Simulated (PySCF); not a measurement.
**How methods differ on the ionisation energy of U⁷⁸⁺**

U⁷⁸⁺ [Ne] 3s2 3p2 (3P) → U⁷⁹⁺ [Ne] 3s2 3p1 (2P), as a difference of total energies. Calculation: PySCF 2.14, in an uncontracted even-tempered set (16 s from 27 bohr⁻², ratio 2.5; 13 p from 36 bohr⁻², ratio 2.5; 4 d from 130 bohr⁻², ratio 2.7; 4 f from 200 bohr⁻², ratio 2.7); scalar relativity by spin-free X2C-1e. Correlated levels: outer shells: 1s2 frozen; virtual orbitals above 40 to 60 times the deepest correlated orbital energy dropped. The calculations carry no spin-orbit coupling.

```tsv
method	ionisation energy (eV)
UHF	10701.5
LDA	10701.5
PBE	10703.7
PBE0	10703.5
r2SCAN	10704.6
r2SCANh	10704.4
M06	10703.2
MP2 (outer shells)	10702.4
SCS-MP2 (outer shells)	10702.1
```

Spin-orbit coupling is strong in these open shells (close to jj coupling). The scalar numbers leave it out and a first-order estimate fails, so it can dominate the gap to the real levels.

Breit and QED terms and the two-electron picture change are absent.

For comparison: 11410 ± 120 eV (theoretical estimate listed by NIST; NIST Atomic Spectra Database, ionization energies).
